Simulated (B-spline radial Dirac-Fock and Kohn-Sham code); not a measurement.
## Ionisation cross sections of Ge⁺ by electron impact

System: germanium as Ge⁺, configuration [Ar] 3d10 4s2 4p1.

Input of the calculation (task.json; shells as n, l, electrons):

```json
{"items": [{
  "Z": 32,
  "q": 1,
  "cfg": [[1, 0, 2], [2, 0, 2], [2, 1, 6], [3, 0, 2], [3, 1, 6], [3, 2, 10], [4, 0, 2], [4, 1, 1]],
  "A": 74,
  "rrms": 4.0742,
  "do": "impact",
  "T": [10.0, 15.0, 20.0, 30.0, 40.0, 50.0, 70.0, 100.0, 150.0, 200.0, 300.0, 500.0, 1000.0, 2000.0, 3000.0, 5000.0, 10000.0, 15000.0, 20000.0, 30000.0, 50000.0, 100000.0, 200000.0, 300000.0, 1000000.0],
  "ie": 15.9346
}]}
```

Run with: `python xray2_run.py task.json out`

Level of theory: the relativistic binary-encounter-Bethe (RBEB) model with Dirac-Fock orbital kinetic energies; direct ionisation only; a radial finite-basis atomic code. For shells bound by less than 100 eV the term U + B of the denominator is divided by n when n is 3 or more, and by 2 for n = 1, 2 in singly charged ions. Excitation-autoionisation and multiple ionisation are left out; it is a semi-empirical estimate, least reliable for totals near the maximum.

Orbital inputs (open shells are filled statistically over j, and the NIST value is set on the highest orbital of the configuration average):

```csv
subshell,N,B (eV),source of B,U (eV)
1s,2,11194.8,Dirac-Fock −ε,14078.6
2s,2,1463.7,Dirac-Fock −ε,2763.1
2p1/2,2,1297.1,Dirac-Fock −ε,2718.7
2p3/2,4,1264.8,Dirac-Fock −ε,2602.0
3s,2,210.7,Dirac-Fock −ε,619.4
3p1/2,2,153.9,Dirac-Fock −ε,562.1
3p3/2,4,149.4,Dirac-Fock −ε,540.7
3d3/2,4,53.04,Dirac-Fock −ε,411.6
3d5/2,6,52.39,Dirac-Fock −ε,406.2
4s,2,23.39,Dirac-Fock −ε,63.13
4p1/2,0.33,16.15,NIST ionisation energy + computed splitting,41.95
4p3/2,0.67,15.93,NIST ionisation energy,40.64
```

**Question.** What cross sections does the model give, and where is the maximum?

**Answer.** On this grid the total peaks at 100 eV with 1.30 × 10⁻¹⁶ cm², about 6.3 times the lowest threshold.

```csv
T (eV),total (b),K shell (b),L shell (b),M shell (b),N shell (b)
20,1.67e+07,–,–,–,1.67e+07
30,6.07e+07,–,–,–,6.07e+07
40,8.98e+07,–,–,–,8.98e+07
50,1.04e+08,–,–,–,1.04e+08
70,1.22e+08,–,–,1.04e+07,1.11e+08
100,1.30e+08,–,–,2.36e+07,1.07e+08
150,1.27e+08,–,–,3.41e+07,9.29e+07
200,1.19e+08,–,–,3.83e+07,8.09e+07
300,1.04e+08,–,–,3.99e+07,6.40e+07
500,8.19e+07,–,–,3.64e+07,4.55e+07
1000,5.43e+07,–,–,2.71e+07,2.71e+07
2000,3.35e+07,–,19600,1.79e+07,1.56e+07
3000,2.47e+07,–,36500,1.35e+07,1.12e+07
5000,1.66e+07,–,47700,9.28e+06,7.27e+06
10000,9.48e+06,–,46600,5.40e+06,4.04e+06
15000,6.81e+06,54.3,41000,3.90e+06,2.87e+06
20000,5.39e+06,109,36100,3.10e+06,2.25e+06
30000,3.88e+06,165,29400,2.24e+06,1.61e+06
50000,2.61e+06,194,21900,1.51e+06,1.07e+06
100000,1.58e+06,186,14600,920000,647000
200000,1.05e+06,161,10300,610000,426000
300000,870000,149,8780,508000,353000
1e+06,669000,143,7220,393000,269000
```
